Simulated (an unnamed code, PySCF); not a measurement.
This PySCF input computes a CAM-B3LYP/def2-TZVPD energy:

```python
from pyscf import gto, scf, dft

mol = gto.M(
    atom='''
    C    -1.97147361    0.00614513   -0.66257266
    C    -0.75363017   -0.06505624   -1.11008578
    C     0.64181413   -0.07852444   -0.75701341
    Cl    0.89330899    0.05834195    1.07721629
    H    -2.83343467   -0.02014323   -1.32057027
    H    -2.16926953    0.09606979    0.40616999
    H     1.18428197    0.76444278   -1.17982533
    H     1.13190735   -1.00756920   -1.04042031
    ''',
    basis='def2-tzvpd',
    charge=0,
    spin=1,
    verbose=4,
)

mf = dft.UKS(mol, xc='camb3lyp').density_fit(auxbasis='def2-universal-jkfit')
mf.grids.level = 3
mf.conv_tol = 1e-9
mf.max_cycle = 100
mf.max_memory = 1500
mf.kernel()
if not mf.converged:
    mf = mf.newton()
    mf.kernel(mf.make_rdm1())
for _ in range(2):
    mo, _, stable, _ = mf.stability(return_status=True)
    if stable:
        break
    mf.kernel(mf.make_rdm1(mo, mf.mo_occ))
mf.analyze()
```

Write an input for the same energy in the unnamed code and say what it gives.


Unnamed-code input:
```yaml
crystal:
  periodic: [false, false, false]
  atoms:
    - {symbol: C, position_ang: [-1.97147361, 0.00614513, -0.66257266]}
    - {symbol: C, position_ang: [-0.75363017, -0.06505624, -1.11008578]}
    - {symbol: C, position_ang: [0.64181413, -0.07852444, -0.75701341]}
    - {symbol: Cl, position_ang: [0.89330899, 0.05834195, 1.07721629]}
    - {symbol: H, position_ang: [-2.83343467, -0.02014323, -1.32057027]}
    - {symbol: H, position_ang: [-2.16926953, 0.09606979, 0.40616999]}
    - {symbol: H, position_ang: [1.18428197, 0.76444278, -1.17982533]}
    - {symbol: H, position_ang: [1.13190735, -1.00756920, -1.04042031]}
basis:
  gaussian:
    orbitals: def2-TZVPD
hamiltonian:
  xc: {name: CAM-B3LYP}
magnetization: {spin_polarized: true, initial_magnetization: 1}
output: {forces: true}
```
It gives -576.82599 Eh, and PySCF -576.82606 Eh, a difference of 0.07 mEh, from the treatment of integrals and grids.

It need not be the lowest isomer of its formula.
